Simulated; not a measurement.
Reactions of CH5NOZn, SMILES `C[O][Zn][NH2]`.

Program: an electronic-structure code. Geometries: PBE0-D4/def2-TZVP. ΔE: electronic, gas phase. CCSD(T)/CBS is the MP2 limit (def2-TZVPP, def2-QZVPP) plus CCSD(T) − MP2 in def2-TZVPP, frozen cores. This one scheme is used for every species. Functionals use def2-TZVPP. For Br outer-core shells are correlated without core-valence functions, which leaves a few kJ/mol of doubt a bond. Scalar relativity is left out up to krypton. Each species was taken in one conformer, which may not be the lowest.

```
                                                reaction  CCSD(T)/CBS(def2) (kJ/mol)
          `C[O][Zn][NH2]` + CH₃OH → `C[O][Zn][O]C` + NH₃                         -13
`C[O][Zn][NH2]` + silanol → `[NH2][Zn][O][SiH3]` + CH₃OH                         -35
         `C[O][Zn][NH2]` + HBr → `[NH2][Zn][Br]` + CH₃OH                           ?
                `C[O][Zn][NH2]` + H₂ → `C[O][ZnH]` + NH₃                           ?
             `C[O][Zn][NH2]` + H–F → `C[O][Zn][F]` + NH₃                         -52
            `C[O][Zn][NH2]` + HCl → `C[O][Zn][Cl]` + NH₃                        -119
         `C[O][Zn][NH2]` + H₂O → `[NH2][Zn][OH]` + CH₃OH                          -8
            `C[O][Zn][NH2]` + H₂O → `C[O][Zn][OH]` + NH₃                           ?
                  `C[O][Zn][NH2]` → `[NH2][ZnH]` + `C=O`                         136
```

(1) Fill in the missing values. (Estimate.)

Largest T1 diagnostic: 0.017, for `C[O][Zn][F]`.

## Answers

(1) Computed: `C[O][Zn][NH2]` + HBr → `[NH2][Zn][Br]` + CH₃OH: -123.3 kJ/mol; `C[O][Zn][NH2]` + H₂ → `C[O][ZnH]` + NH₃: -10.9 kJ/mol; `C[O][Zn][NH2]` + H₂O → `C[O][Zn][OH]` + NH₃: -20.6 kJ/mol.

Wall times of runs on species here (2 to 11 atoms): CCSD(T)/def2-TZVPP single point (9 runs), 0.1 to 6.5 s each on 2 threads; CCSD(T)/def2-QZVPP single point (8 runs), 0.15 to 87 s each on 2 threads; MP2/def2-QZVPP single point, 4.3 s on 2 threads; PBE0-D4/def2-TZVP vibrational analysis (18 runs), 0.15 s to 3 min each on 2 to 4 threads. They ran on various AMD EPYC and Arm Neoverse processors (where recorded). Some hosts were shared, and the program was a development build.
